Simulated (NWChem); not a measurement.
```json
[
 {"": "A", "SMILES": "[SiH3]CC", "formula": "C2H8Si", "geometry optimised at": "PBE-D3(BJ)/def2-SVP"},
 {"": "B", "SMILES": "C#CB(O)Cl", "formula": "C2H2BClO", "geometry optimised at": "PBE0/def2-SVP"},
 {"": "C", "SMILES": "[Be]([SiH3])[GeH3]", "formula": "BeGeSiH6", "geometry optimised at": "PBE0/def2-SVP"},
 {"": "D", "SMILES": "ClC=C=C(F)C", "formula": "C4H4ClF", "geometry optimised at": "B3LYP/6-31G* (spherical d)"}
]
```

Question: Rank by dipole moment, lowest first, as NWChem gives it at PBE0/aug-pcseg-1. Flexible species stand in one conformer each, which need not be the lowest.

Answer: C (0.14 D), A (0.88 D), D (2.25 D), B (2.91 D)
